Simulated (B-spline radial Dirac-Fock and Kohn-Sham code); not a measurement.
# Binding energies of At¹³⁺

System: astatine as At¹³⁺, configuration [Xe] 4f14 5d4; nuclear rms radius 5.5391 fm (A = 210).

Method: Dirac-Fock ΔSCF + Breit + QED. Computed with an atomic code on a B-spline grid. The model has no electron correlation. Energies are counted from the vacuum level.

All terms are in eV, carry their sign (relaxation lowers the binding energy) and add up to the binding energy; ⟨r⟩ is the mean radius of the orbital in the initial state.

| subshell | −ε (Koopmans) | relaxation | Breit | QED | binding energy | ⟨r⟩ (bohr) |
| --- | --- | --- | --- | --- | --- | --- |
| K (1s) | 96626.7 | -90.80 | -365.24 | -193.65 | 95977.0 | 0.015 |
| L1 (2s) | 17870.5 | -51.82 | -43.51 | -30.49 | 17744.7 | 0.064 |
| L2 (2p1/2) | 17164.5 | -57.04 | -71.90 | -1.33 | 17034.2 | 0.052 |
| L3 (2p3/2) | 14560.6 | -52.37 | -40.64 | -3.62 | 14464.0 | 0.061 |
| M1 (3s) | 4615.0 | -26.55 | -8.33 | -7.16 | 4572.9 | 0.165 |
| M2 (3p1/2) | 4297.2 | -27.89 | -14.15 | -0.51 | 4254.7 | 0.156 |
| M3 (3p3/2) | 3702.9 | -25.36 | -7.42 | -0.94 | 3669.2 | 0.173 |
| M4 (3d3/2) | 3191.3 | -28.66 | -6.24 | 0.52 | 3157.0 | 0.150 |
| M5 (3d5/2) | 3067.4 | -27.79 | -4.07 | 0.20 | 3035.8 | 0.155 |
| N1 (4s) | 1307.0 | -8.79 | -1.85 | -1.84 | 1294.6 | 0.363 |
| N2 (4p1/2) | 1166.5 | -8.83 | -3.19 | -0.09 | 1154.4 | 0.363 |
| N3 (4p3/2) | 1015.8 | -7.53 | -1.46 | -0.20 | 1006.6 | 0.396 |
| N4 (4d3/2) | 787.6 | -7.67 | -0.99 | 0.14 | 779.0 | 0.398 |
| N5 (4d5/2) | 759.1 | -7.27 | -0.49 | 0.07 | 751.4 | 0.409 |
| N6 (4f5/2) | 461.0 | -7.59 | 0.03 | 0.12 | 453.6 | 0.409 |
| N7 (4f7/2) | 454.3 | -7.38 | 0.25 | 0.09 | 447.2 | 0.415 |
| O1 (5s) | 433.5 | -1.29 | -0.42 | -0.43 | 431.4 | 0.772 |
| O2 (5p1/2) | 377.6 | -1.21 | -0.68 | -0.01 | 375.7 | 0.806 |
| O3 (5p3/2) | 343.4 | -0.96 | -0.29 | -0.04 | 342.1 | 0.870 |
| O4,5 (5d) | 260.9 | -0.68 | -0.09 | 0.03 | 260.1 | 0.987 |

For the deepest level, K (1s), the Breit terms make up -0.381 % of the binding energy, QED -0.202 % and orbital relaxation -0.095 %.

Going to the tabulated ground configuration of the next ion removes an electron from O4,5 (5d), computed at 260.1 eV. NIST lists 263 ± 3 eV as the ionisation energy of this species (theoretical), +2.88 eV from the computed value, within the stated uncertainty.
